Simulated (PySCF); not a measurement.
PySCF input file for C₄H₂F₂, SMILES C#C/C(F)=C\F, PBE/def2-TZVP. Geometry: PBE0-D3(BJ)/def2-SVP. The structure was generated by enumeration; whether it is a known compound was not checked.

```python
import numpy as np
from pyscf import gto, scf, dft, lo
from pyscf.data import radii
from pyscf.prop.polarizability import rks as pol

mol = gto.M(
    atom='''
    C    -0.85836255    2.18923340    0.00000000
    C    -0.23170831    1.15129227    0.00000000
    C     0.50591525   -0.06047934    0.00000000
    F     1.83769695    0.04694509    0.00000000
    C    -0.02862329   -1.28970170    0.00000000
    F    -1.33578419   -1.47473793    0.00000000
    H    -1.41624672    3.10800167    0.00000000
    H     0.57570531   -2.19993396    0.00000000
    ''',
    basis='def2-TZVP',
    charge=0,
    spin=0,
    symmetry=True,
    max_memory=1600,
    verbose=4,
)
mf = dft.RKS(mol, xc='pbe').density_fit(auxbasis='def2-universal-jkfit')
mf.grids.level = 3
mf.conv_tol = 1e-10
mf.max_cycle = 100
mf.kernel()
mf.analyze()

# [left out here: the lines that compute and print the populations, bond orders and multipoles]
```

Program output:

```
[...]
MO #135 (A' #93), energy= 3.1474072906962 occ= 0
MO #136 (A" #43), energy= 3.16213007077811 occ= 0
MO #137 (A' #94), energy= 3.20914014389314 occ= 0
MO #138 (A" #44), energy= 3.22637859718023 occ= 0
MO #139 (A" #45), energy= 3.25987048645679 occ= 0
MO #140 (A' #95), energy= 3.26917998029165 occ= 0
MO #141 (A' #96), energy= 3.28839848604273 occ= 0
MO #142 (A' #97), energy= 3.33315973489395 occ= 0
MO #143 (A" #46), energy= 3.33322545895387 occ= 0
MO #144 (A' #98), energy= 3.45307564723939 occ= 0
MO #145 (A' #99), energy= 3.55554376104137 occ= 0
MO #146 (A' #100), energy= 3.59319598130242 occ= 0
MO #147 (A" #47), energy= 3.5988436794923 occ= 0
MO #148 (A" #48), energy= 3.71297673516886 occ= 0
MO #149 (A' #101), energy= 3.71345021430753 occ= 0
MO #150 (A' #102), energy= 3.81404005017034 occ= 0
MO #151 (A' #103), energy= 3.84694344037281 occ= 0
MO #152 (A" #49), energy= 3.89635343921389 occ= 0
MO #153 (A' #104), energy= 3.94306315814332 occ= 0
MO #154 (A' #105), energy= 3.98602551948495 occ= 0
MO #155 (A' #106), energy= 4.14814023195486 occ= 0
MO #156 (A" #50), energy= 4.21697158023106 occ= 0
MO #157 (A' #107), energy= 4.31083734908552 occ= 0
MO #158 (A" #51), energy= 4.31288528111396 occ= 0
MO #159 (A' #108), energy= 4.36009660507913 occ= 0
MO #160 (A' #109), energy= 4.50356359091851 occ= 0
MO #161 (A' #110), energy= 4.66662116287266 occ= 0
MO #162 (A' #111), energy= 4.76095263903026 occ= 0
MO #163 (A" #52), energy= 4.80971503349905 occ= 0
MO #164 (A' #112), energy= 4.89753949436384 occ= 0
MO #165 (A' #113), energy= 5.03084293373111 occ= 0
MO #166 (A' #114), energy= 5.15659350669048 occ= 0
MO #167 (A' #115), energy= 5.22199094059896 occ= 0
MO #168 (A' #116), energy= 5.40661972739381 occ= 0
MO #169 (A" #53), energy= 6.7040593518567 occ= 0
MO #170 (A' #117), energy= 6.71112982435173 occ= 0
MO #171 (A" #54), energy= 6.71318930262983 occ= 0
MO #172 (A' #118), energy= 6.72485576601004 occ= 0
MO #173 (A" #55), energy= 6.81382516593739 occ= 0
MO #174 (A" #56), energy= 6.82870260818425 occ= 0
MO #175 (A' #119), energy= 6.86056490393272 occ= 0
MO #176 (A' #120), energy= 6.90510810920469 occ= 0
MO #177 (A" #57), energy= 7.08366514344509 occ= 0
MO #178 (A" #58), energy= 7.10520022678205 occ= 0
MO #179 (A' #121), energy= 7.15105951274902 occ= 0
MO #180 (A' #122), energy= 7.1933009986759 occ= 0
MO #181 (A' #123), energy= 7.33964787488744 occ= 0
MO #182 (A' #124), energy= 7.52938402775157 occ= 0
MO #183 (A" #59), energy= 8.14516756167788 occ= 0
MO #184 (A" #60), energy= 8.18889015105545 occ= 0
MO #185 (A' #125), energy= 8.22166677764579 occ= 0
MO #186 (A' #126), energy= 8.37000642971076 occ= 0
MO #187 (A" #61), energy= 8.58261809255474 occ= 0
MO #188 (A" #62), energy= 8.59246486447655 occ= 0
MO #189 (A' #127), energy= 8.71199750337314 occ= 0
MO #190 (A' #128), energy= 8.76071966782916 occ= 0
MO #191 (A' #129), energy= 8.80808847066036 occ= 0
MO #192 (A' #130), energy= 8.84584632433339 occ= 0
MO #193 (A' #131), energy= 22.14105419352 occ= 0
MO #194 (A' #132), energy= 22.2298836042563 occ= 0
MO #195 (A' #133), energy= 22.7512212285475 occ= 0
MO #196 (A' #134), energy= 23.2238776485205 occ= 0
MO #197 (A' #135), energy= 56.7027769888899 occ= 0
MO #198 (A' #136), energy= 56.7545408989347 occ= 0
 ** Mulliken pop on meta-lowdin orthogonal AOs  **
 ** Mulliken pop  **
pop of  0 C 1s            1.99985
pop of  0 C 2s            1.01448
pop of  0 C 3s            0.00617
pop of  0 C 4s            0.00074
pop of  0 C 5s            0.00016
pop of  0 C 2px           1.00981
pop of  0 C 2py           1.09329
pop of  0 C 2pz           1.01780
pop of  0 C 3px           0.00166
pop of  0 C 3py           0.00437
pop of  0 C 3pz           0.00163
pop of  0 C 4px           0.00099
pop of  0 C 4py           0.00171
pop of  0 C 4pz           0.00046
pop of  0 C 3dxy          0.00194
pop of  0 C 3dyz          0.00011
pop of  0 C 3dz^2         0.00083
pop of  0 C 3dxz          0.00004
pop of  0 C 3dx2-y2       0.00067
pop of  0 C 4dxy          0.00012
pop of  0 C 4dyz          0.00023
pop of  0 C 4dz^2         0.00002
pop of  0 C 4dxz          0.00008
pop of  0 C 4dx2-y2       0.00025
pop of  0 C 4f-3          0.00033
pop of  0 C 4f-2          0.00019
pop of  0 C 4f-1          0.00092
pop of  0 C 4f+0          0.00014
pop of  0 C 4f+1          0.00035
pop of  0 C 4f+2          0.00005
pop of  0 C 4f+3          0.00203
pop of  1 C 1s            1.99984
pop of  1 C 2s            0.93652
pop of  1 C 3s            0.00719
pop of  1 C 4s            0.00081
pop of  1 C 5s            0.00021
pop of  1 C 2px           1.02879
pop of  1 C 2py           1.05517
pop of  1 C 2pz           0.99903
pop of  1 C 3px           0.00468
pop of  1 C 3py           0.00492
pop of  1 C 3pz           0.00112
pop of  1 C 4px           0.00069
pop of  1 C 4py           0.00139
pop of  1 C 4pz           0.00021
pop of  1 C 3dxy          0.00194
pop of  1 C 3dyz          0.00071
pop of  1 C 3dz^2         0.00088
pop of  1 C 3dxz          0.00008
pop of  1 C 3dx2-y2       0.00093
pop of  1 C 4dxy          0.00025
pop of  1 C 4dyz          0.00021
pop of  1 C 4dz^2         0.00005
pop of  1 C 4dxz          0.00015
pop of  1 C 4dx2-y2       0.00053
pop of  1 C 4f-3          0.00061
pop of  1 C 4f-2          0.00031
pop of  1 C 4f-1          0.00087
pop of  1 C 4f+0          0.00026
pop of  1 C 4f+1          0.00034
pop of  1 C 4f+2          0.00015
pop of  1 C 4f+3          0.00197
pop of  2 C 1s            1.99985
pop of  2 C 2s            0.88843
pop of  2 C 3s            0.00709
pop of  2 C 4s            0.00115
pop of  2 C 5s            0.00022
pop of  2 C 2px           0.72112
pop of  2 C 2py           1.03635
pop of  2 C 2pz           1.08959
pop of  2 C 3px           0.01151
pop of  2 C 3py           0.00733
pop of  2 C 3pz           0.00178
pop of  2 C 4px           0.00085
pop of  2 C 4py           0.00179
pop of  2 C 4pz           0.00007
pop of  2 C 3dxy          0.00362
pop of  2 C 3dyz          0.00113
pop of  2 C 3dz^2         0.00190
pop of  2 C 3dxz          0.00361
pop of  2 C 3dx2-y2       0.00144
pop of  2 C 4dxy          0.00039
pop of  2 C 4dyz          0.00010
pop of  2 C 4dz^2         0.00013
pop of  2 C 4dxz          0.00004
pop of  2 C 4dx2-y2       0.00089
pop of  2 C 4f-3          0.00042
pop of  2 C 4f-2          0.00004
pop of  2 C 4f-1          0.00078
pop of  2 C 4f+0          0.00065
pop of  2 C 4f+1          0.00061
pop of  2 C 4f+2          0.00014
pop of  2 C 4f+3          0.00104
pop of  3 F 1s            1.99995
pop of  3 F 2s            1.82910
pop of  3 F 3s            0.00444
pop of  3 F 4s            0.00055
pop of  3 F 5s            0.00002
pop of  3 F 2px           1.51937
pop of  3 F 2py           1.94758
pop of  3 F 2pz           1.91521
pop of  3 F 3px           0.00148
pop of  3 F 3py           0.00428
pop of  3 F 3pz           0.00179
pop of  3 F 4px           0.00009
pop of  3 F 4py           0.00010
pop of  3 F 4pz           0.00015
pop of  3 F 3dxy          0.00135
pop of  3 F 3dyz          0.00005
pop of  3 F 3dz^2         0.00112
pop of  3 F 3dxz          0.00146
pop of  3 F 3dx2-y2       0.00312
pop of  3 F 4dxy          0.00015
pop of  3 F 4dyz          0.00001
pop of  3 F 4dz^2         0.00014
pop of  3 F 4dxz          0.00010
pop of  3 F 4dx2-y2       0.00035
pop of  3 F 4f-3          0.00006
pop of  3 F 4f-2          0.00000
pop of  3 F 4f-1          0.00000
pop of  3 F 4f+0          0.00003
pop of  3 F 4f+1          0.00008
pop of  3 F 4f+2          0.00005
pop of  3 F 4f+3          0.00013
pop of  4 C 1s            1.99985
pop of  4 C 2s            0.96050
pop of  4 C 3s            0.00721
pop of  4 C 4s            0.00078
pop of  4 C 5s            0.00015
pop of  4 C 2px           0.72372
pop of  4 C 2py           1.08587
pop of  4 C 2pz           1.05804
pop of  4 C 3px           0.01408
pop of  4 C 3py           0.00851
pop of  4 C 3pz           0.00189
pop of  4 C 4px           0.00063
pop of  4 C 4py           0.00116
pop of  4 C 4pz           0.00004
pop of  4 C 3dxy          0.00360
pop of  4 C 3dyz          0.00085
pop of  4 C 3dz^2         0.00176
pop of  4 C 3dxz          0.00344
pop of  4 C 3dx2-y2       0.00261
pop of  4 C 4dxy          0.00044
pop of  4 C 4dyz          0.00009
pop of  4 C 4dz^2         0.00011
pop of  4 C 4dxz          0.00009
pop of  4 C 4dx2-y2       0.00060
pop of  4 C 4f-3          0.00039
pop of  4 C 4f-2          0.00004
pop of  4 C 4f-1          0.00074
pop of  4 C 4f+0          0.00047
pop of  4 C 4f+1          0.00053
pop of  4 C 4f+2          0.00013
pop of  4 C 4f+3          0.00106
pop of  5 F 1s            1.99995
pop of  5 F 2s            1.81877
pop of  5 F 3s            0.00433
pop of  5 F 4s            0.00061
pop of  5 F 5s            0.00002
pop of  5 F 2px           1.53681
pop of  5 F 2py           1.94305
pop of  5 F 2pz           1.89181
pop of  5 F 3px           0.00178
pop of  5 F 3py           0.00387
pop of  5 F 3pz           0.00164
pop of  5 F 4px           0.00011
pop of  5 F 4py           0.00008
pop of  5 F 4pz           0.00017
pop of  5 F 3dxy          0.00152
pop of  5 F 3dyz          0.00004
pop of  5 F 3dz^2         0.00121
pop of  5 F 3dxz          0.00157
pop of  5 F 3dx2-y2       0.00328
pop of  5 F 4dxy          0.00015
pop of  5 F 4dyz          0.00000
pop of  5 F 4dz^2         0.00016
pop of  5 F 4dxz          0.00011
pop of  5 F 4dx2-y2       0.00038
pop of  5 F 4f-3          0.00008
pop of  5 F 4f-2          0.00000
pop of  5 F 4f-1          0.00001
pop of  5 F 4f+0          0.00003
pop of  5 F 4f+1          0.00009
pop of  5 F 4f+2          0.00005
pop of  5 F 4f+3          0.00014
pop of  6 H 1s            0.80543
pop of  6 H 2s            0.00703
pop of  6 H 3s            0.00417
pop of  6 H 2px           0.00039
pop of  6 H 2py           0.00082
pop of  6 H 2pz           0.00021
pop of  7 H 1s            0.85036
pop of  7 H 2s            0.00675
pop of  7 H 3s            0.00343
pop of  7 H 2px           0.00046
pop of  7 H 2py           0.00078
pop of  7 H 2pz           0.00030
 [note: PySCF takes these on meta-Lowdin orbitals]
 ** Mulliken atomic charges  **
charge of    0C =     -0.16144
charge of    1C =     -0.05081
charge of    2C =      0.21592
charge of    3F =     -0.23233
charge of    4C =      0.12062
charge of    5F =     -0.21183
charge of    6H =      0.18194
charge of    7H =      0.13793
Dipole moment(X, Y, Z, Debye): -0.34961,  0.01115,  0.00000
Mulliken charges [-0.0964 -0.0399  0.1003 -0.1485  0.0147 -0.1306  0.1741  0.1261] spin [0. 0. 0. 0. 0. 0. 0. 0.]
lowdin charges [-0.0451 -0.0771 -0.3423  0.232  -0.2669  0.2312  0.134   0.1342] spin [0. 0. 0. 0. 0. 0. 0. 0.]
meta_lowdin charges [-0.1614 -0.0508  0.2159 -0.2323  0.1206 -0.2118  0.1819  0.1379] spin [0. 0. 0. 0. 0. 0. 0. 0.]
IAO charges [-0.1886 -0.0449  0.2152 -0.2419  0.1054 -0.2237  0.211   0.1674] spin [0. 0. 0. 0. 0. 0. 0. 0.]
bond order C1-C2: Mayer 2.632, Wiberg (Lowdin) 2.860
bond order C1-C3: Mayer -0.003, Wiberg (Lowdin) 0.306
bond order C2-C3: Mayer 1.243, Wiberg (Lowdin) 1.322
bond order C2-F4: Mayer -0.037, Wiberg (Lowdin) 0.125
bond order C3-F4: Mayer 1.128, Wiberg (Lowdin) 1.724
bond order C1-C5: Mayer 0.102, Wiberg (Lowdin) 0.106
bond order C2-C5: Mayer -0.028, Wiberg (Lowdin) 0.260
bond order C3-C5: Mayer 1.687, Wiberg (Lowdin) 1.865
bond order F4-C5: Mayer 0.046, Wiberg (Lowdin) 0.191
bond order C3-F6: Mayer -0.002, Wiberg (Lowdin) 0.180
bond order C5-F6: Mayer 1.131, Wiberg (Lowdin) 1.820
bond order C1-H7: Mayer 0.991, Wiberg (Lowdin) 0.914
bond order C2-H7: Mayer -0.020, Wiberg (Lowdin) 0.123
bond order C3-H8: Mayer -0.035, Wiberg (Lowdin) 0.114
bond order C5-H8: Mayer 0.974, Wiberg (Lowdin) 0.865
dipole / D [-0.3496  0.0112  0.    ] traceless quadrupole (Buckingham) / D A [[-4.8899 -7.1231  0.    ]
 [-7.1231  8.6434  0.    ]
 [ 0.      0.     -3.7534]]
ESP charges [-0.4597  0.1483  0.0924 -0.1276 -0.0685 -0.0856  0.3264  0.1743]
Isotropic polarizability 49.7941953541
Polarizability anisotropy 42.298893839
 [note: this value is formed from the diagonal elements alone (xx 44.33, yy 76.49, zz 28.57 bohr³); it leaves out xy = -9.39 bohr³, so the true, rotation-invariant anisotropy is larger]
```

Self-consistency was reached.

Cost: very roughly 40 core-seconds.
